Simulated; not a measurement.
Trial structure: [SnH3]+ (intended: SMILES [SnH3+]), every atom displaced at random, sigma 0.30 A.

```xyz
4

Sn     0.5491    -0.0162    -0.2440
H      0.3689    -0.2896     1.9602
H     -0.5980     1.2736    -0.4109
H     -0.3200    -0.9678    -1.3053
```
Charge +1, spin multiplicity 1.

Level of theory: frozen-core CCSD(T)/def2-TZVP with def2 ECPs, restricted.

After 6 energy evaluations the energy has fallen by 54.0 kcal/mol and the intended bonds are there. Against the start: Newly counted as bonds: Sn1–H2 (2.23 → 1.68 Å). The end point (D3h): minimum.

Final geometry:
```xyz
4

Sn     0.0001     0.0000     0.0000
H      0.5236    -0.3738     1.5520
H     -0.4783     1.5672    -0.3705
H     -0.0454    -1.1934    -1.1815
```

Frozen orbitals beyond the core potentials: 4. Bonds are judged by distance (1.2 times the sum of covalent radii, 1.32 for bridging hydrogen, 1.5 where pieces are held stiffly; atoms across a flat four-ring of two O, N, S or halogen bridges, and doubly bridged s-block atoms, are not joined).
